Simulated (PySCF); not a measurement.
C5H6Cl2O2 (charge +1 and doublet state).
Z-matrix (Å and degrees, GFN2-xTB geometry), rows numbered from 1:
```
C 
C   1  1.5400
C   2  1.4686  1  113.78
O   3  1.3458  2  121.68  1   -61.52
C   4  1.3688  3  123.12  2   -30.19
O   5  1.1826  4  125.90  3     6.07
C   3  1.3996  2  123.85  1   117.68
Cl  7  1.6860  3  121.94  2    -3.74
Cl  7  1.6916  3  120.46  2   178.58
H   1  1.0854  2  108.89  3   176.32
H   1  1.0861  2  112.54  3    56.35
H   1  1.0876  2  109.39  3   -64.72
H   2  1.0881  1  110.64  3   125.66
H   2  1.1064  1  104.85  3  -116.65
H   5  1.0978  4  107.19  3  -172.94
```

The hyperfine couplings belong to this conformer and change with its torsions.

Identity: `CC[C+](OC=O)[C](Cl)Cl` [radical] (charge +1).

Level of theory: PySCF, UKS B3LYP, pcH-1 on C Cl H O, non-relativistic, mean-field spin-orbit, GIAO. Geometry: GFN2-xTB, one conformer, isolated ion. The geometry wasn't refined by DFT: couplings that depend on bond lengths, twists or pyramidal angles can differ widely from those at the functional's own minimum, by a factor of two or more for some ions and for spin on atoms past the first row.

Problem. What are Nα, Nβ and the exact ⟨S²⟩?

Solution. 85 electrons with 2S = 1: 43 α and 42 β; S(S+1) = 0.75.

Mulliken spin populations, one withheld:

```
atom           bound to  population
  C1  C2, H10, H11, H12     +0.0332
  C2   C1, C3, H13, H14     -0.0077
  C3         C2, O4, C7     +0.2787
  O4             C3, C5     +0.0744
  C5        O4, O6, H15     -0.0151
  O6                 C5     +0.0528
  C7       C3, Cl8, Cl9     +0.2856
 Cl8                 C7     +0.1311
 Cl9                 C7           ?
 H10                 C1     +0.0002
 H11                 C1     -0.0016
 H12                 C1     +0.0023
 H13                 C2     -0.0009
 H14                 C2     +0.0275
 H15                 C5     +0.0034
```

Problem. Fill in the missing population.

Solution. 1 − (0.8639) gives +0.136, since all populations sum to 2S.

Problem. How is the spin shared among the elements?

Solution. Carbon +0.57, chlorine +0.27, oxygen +0.13, hydrogen +0.03. The positive populations sum to 1.03, the negative ones to -0.03.

Problem. With ⟨S²⟩ = 0.7520, find the sum of squared α–β overlaps and estimate the admixture of higher spin.

Solution. For a single determinant ⟨S²⟩ = S(S+1) + Nβ − Σ|⟨iα|jβ⟩|², so the squared overlaps of occupied orbitals sum to 42 − 0.0020 = 41.9980. If the quartet state (S + 1) were the only admixture, its weight would be 0.0020/(2S + 2) = 0.07 %. For Kohn–Sham this describes the determinant of the orbitals, not the true wave function.

Problem. What Fermi-contact NMR shifts do the couplings of C1, C2, C3, C5, C7, H10/H11/H12, H13/H14 imply at 250 K (Curie law, g = gₑ)?

Solution. δ = a_FC·h·gₑ μB S(S+1)/(3 g_N μN kT), with k/h = 20836.6 MHz/K:

```tsv
nuclei	isotope	a_FC (MHz)	g_N	contact shift (ppm)
C1	13C	15.55	1.4048	+1954
C2	13C	-11.34	1.4048	-1424
C3	13C	12.39	1.4048	+1556
C5	13C	-4.30	1.4048	-540
C7	13C	24.35	1.4048	+3058
H10/H11/H12	1H	1.00	5.5857	+32
H13/H14	1H	38.61	5.5857	+1220
```

The shifts go as 1/T: at 300 K they are 0.833 times these. Entries for several nuclei are means.

Class means assume fast exchange of nuclei equivalent by connectivity; if that motion is slow, each nucleus keeps its own coupling. Cl8 and Cl9 aren't averaged: C7 is flat or nearly so (angle sum 360°), and its turn about the short C7–C3 bond (1.40 Å) is taken as slow. The three 1H nuclei of mean +1.0 MHz run from -2.4 to 3.6 MHz in the frozen geometry. The 1H value of +38.6 MHz is a mean of couplings from -1.4 to 78.6 MHz in this one geometry, not an average over conformers.

C7, the radical centre as drawn in `CC[C+](OC=O)[C](Cl)Cl`, holds a spin population of +0.29 out of 1.

Timing: the PySCF run behind this (15 atoms in its input) took 2.4 min of wall time on one thread of Arm Neoverse V1, with a peak memory of 1.1 GiB. The host was shared, so the time is rough.
